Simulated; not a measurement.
Br+, 34 electrons, occupied as [Ar] 3d10 4s2 4p4 (the NIST ground configuration). Calculated with a radial shooting solver on a logarithmic mesh with Libxc functionals: scalar-relativistic Kohn-Sham, SOGGA, spin-polarised, spherical densities, finite nucleus; open shells are filled with parallel spins first; Fermi nuclear charge, rms radius 4.1629 fm.

Normalised radial functions P(r) = r R(r), r in bohr:

```
   r/bohr * 4p up (the largest magnitude, 0.785, reaches the edge; | marks zero)
 0.002456                             *
 0.003664                             *
 0.005466                             *
  0.00822                             *
  0.01226                             |*
  0.01829                             |*
  0.02729                             | *
  0.04104                             |   *
  0.06122                             |     *
  0.09134                             |       *
   0.1363                             |     *
   0.2049                             *
   0.3057                    *        |
    0.456                 *           |
   0.6803                            *|
    1.023                             |                *
    1.526                             |                          *
    2.277                             |                     *
    3.397                             |         *
    5.108                             | *
```

4p up: eigenvalue -18.133 eV, 2 radial nodes at r = 0.201, 0.703 bohr, <r> = 1.95 bohr, 90 % of the charge inside 2.94 bohr.

Timing: the calculation behind this took 0.19 s of wall time on one thread (processor not recorded).
